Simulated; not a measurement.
Cl$_{3}$Fe (SMILES [Cl][Fe]([Cl])[Cl]), sextet, geometry from GFN2-xTB (such geometries of metal compounds can be far from the true shape). Base run: the program with HF/def2-SVP.

The input:
Input:
```yaml
crystal:
  periodic: [false, false, false]
  atoms:
    - {symbol: Fe, position_ang: [-0.09061902, -0.36016981, -0.20402693]}
    - {symbol: Cl, position_ang: [1.97242024, -0.04348847, -0.35061360]}
    - {symbol: Cl, position_ang: [-0.67696321, -0.59021958, 1.79126336]}
    - {symbol: Cl, position_ang: [-1.15686324, 1.18455599, -1.12860857]}
basis:
  gaussian:
    orbitals: def2-SVP
hamiltonian:
  xc: hf
magnetization: {spin_polarized: true, initial_magnetization: 5}
```

The base run was repeated with changes; each row names its change, and settings that it needs were set with it.

| change | ΔE vs base (kcal/mol) | <S^2> |
|---|---|---|
| base | 0.000 | 8.769 |
| charge = 0; multiplicity = 10; reference = restricted open-shell | 336.9 | 24.750 |
| reference = restricted open-shell | 5.52 | 8.750 |
| charge = 2; multiplicity = 6 | 599.8 | 9.742 |
| charge = 1; multiplicity = 3; reference = restricted open-shell | 364.2 | 2.000 |
| charge = -1; multiplicity = 1 | 27.67 | 0.000 |
| charge = 0; multiplicity = 10 | 327.7 | 24.775 |
| charge = 0; multiplicity = 8 | 124.9 | 15.772 |
| charge = 0; multiplicity = 4 | 44.85 | 4.687 |
| charge = 0; multiplicity = 8; reference = restricted open-shell | 132.1 | 15.750 |
| charge = 1; multiplicity = 3 | 266.3 | 3.925 |
| charge = 1; multiplicity = 1 | 420.6 | 0.000 |

All states are at the same geometry, so the differences are vertical. Another spin state of an ion may lie lower. Anions depend strongly on diffuse functions, and one that lies above the neutral species isn't bound at this level. A row whose <S^2> is well above S(S+1) is a mixture of spin states.
